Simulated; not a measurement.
The numbers below are computed, except where a source is named.
Xe II, 53 electrons, occupied as [Kr] 4d10 5s2 5p(up 2.75, down 2.25) (fractional occupations, a model configuration).

Code: a radial shooting solver on a logarithmic mesh with Libxc functionals. Model: scalar-relativistic Kohn-Sham, BLYP, spin-polarised, spherical densities, finite nucleus; Fermi nuclear charge, rms radius 4.7859 fm.

Energy parts (hartree):
total: -7447.26435
kinetic: 7831.38885
electron-nucleus: -18004.88485
Hartree: 2913.17122
exchange-correlation: -186.93956

Orbitals (lengths in bohr, moments of r in powers of bohr):
orbital  occ.  eigenvalue (hartree)      <r>   <1/r>
1s up       1             -1263.641  0.02666   58.11
1s down     1             -1263.640  0.02666   58.11
2s up       1             -196.9751   0.1146   13.33
2s down     1             -196.9747   0.1146   13.33
2p up       3             -176.8036   0.1003   12.73
2p down     3             -176.8030   0.1003   12.73
3s up       1             -40.57034   0.3065   4.791
3s down     1             -40.56970   0.3065   4.791
3p up       3             -34.05558   0.3044   4.552
3p down     3             -34.05485   0.3044   4.552
3d up       5             -24.38812   0.2809   4.311
3d down     5             -24.38742   0.2809   4.311
4s up       1              -7.61428   0.7166   1.953
4s down     1              -7.61279   0.7166   1.953
4p up       3              -5.55066   0.7649   1.792
4p down     3              -5.54914   0.7648   1.792
4d up       5              -2.54336   0.8767   1.513
4d down     5              -2.54119   0.8761   1.514
5s up       1              -1.06864    1.822  0.7183
5s down     1              -1.05695    1.822  0.7191
5p up    2.75              -0.62380    2.191  0.5905
5p down  2.25              -0.61212    2.198  0.5893

The highest occupied level is 5p down at -16.657 eV. The electron density at the nucleus is 2.808e+05 e/bohr^3 (large components only).

Cost: the calculation behind this needed 0.16 s of wall time on one thread (processor not recorded).
